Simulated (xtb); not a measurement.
xtb input:

```bash
xtb mol.xyz --gfn 1 --sp --chrg 1 --uhf 1
```
mol.xyz:
```
2

Hg    -0.00000000    -0.00000000    -1.43698630
Hg     0.00000000     0.00000000     1.43698630
```

Question: What final total energy does it print?

Answer: -1.31091 Eh (GFN1-xTB).
